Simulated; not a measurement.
Ionisation ladder of fluorine, from F I to F IX. Each ion is in the ground configuration listed by NIST, and IE = E(next ion) - E(this ion), with E = 0 for the bare nucleus. Method: scalar-relativistic Kohn-Sham, LDA (Slater exchange, VWN5 correlation), spin-polarised, spherical densities, finite nucleus; open shells are filled with parallel spins first; Fermi nuclear charge, rms radius 2.8976 fm; computed with a radial shooting solver on a logarithmic mesh with Libxc functionals.

\begin{tabular}{lrrrrrrrrr}
species & configuration & E (hartree) & IE, Delta-SCF (eV) & -e(HOMO) (eV) & HOMO & <r> HOMO (bohr) & IE, NIST (eV) & kind & error (eV) \\ \hline
F I & [He] 2s2 2p5 & -99.20636 & 18.051 & 10.438 & 2p down & 1.13 & 17.423 & exp. & +0.628 \\
F II & [He] 2s2 2p4 & -98.54302 & 35.150 & 26.183 & 2p down & 1.01 & 34.971 & exp. & +0.179 \\
F III & [He] 2s2 2p3 & -97.25129 & 63.151 & 51.607 & 2p up & 0.880 & 62.708 & semi-emp. & +0.443 \\
F IV & [He] 2s2 2p2 & -94.93052 & 87.861 & 75.124 & 2p up & 0.818 & 87.18 & semi-emp. & +0.686 \\
F V & [He] 2s2 2p1 & -91.70170 & 114.53 & 100.94 & 2p up & 0.767 & 114.25 & semi-emp. & +0.3 \\
F VI & [He] 2s2 & -87.49298 & 155.19 & 143.58 & 2s & 0.806 & 157.16 & exp. & -2.0 \\
F VII & [He] 2s1 & -81.78993 & 184.79 & 173.01 & 2s up & 0.776 & 185.19 & exp. & -0.4 \\
F VIII & [He] & -74.99886 & 947.12 & 895.27 & 1s & 0.175 & 953.90 & theory & -6.8 \\
F IX & 1s1 & -40.19289 & 1093.7 & 1039.4 & 1s up & 0.168 & 1103.1 & theory & -9.4 \\
\end{tabular}

Reference values: NIST Atomic Spectra Database (exp. = measured, semi-emp. = semi-empirical, theory = theoretical value adopted there). Errors are taken from the NIST values before rounding. The ionisation energy per charge of the ion left behind rises most, in proportion, at F VIII ([He]), from 26.399 to 118.39 eV. Against the entries that are not theoretical the mean signed error is +0.6 % and the largest +3.6 %. Open shells are spherical and high-spin; term and fine-structure splittings are not resolved.

Time and hardware: 9 timed runs behind this took 0.02 to 0.06 s of wall time each (median 0.05 s), on one thread (processor not recorded).
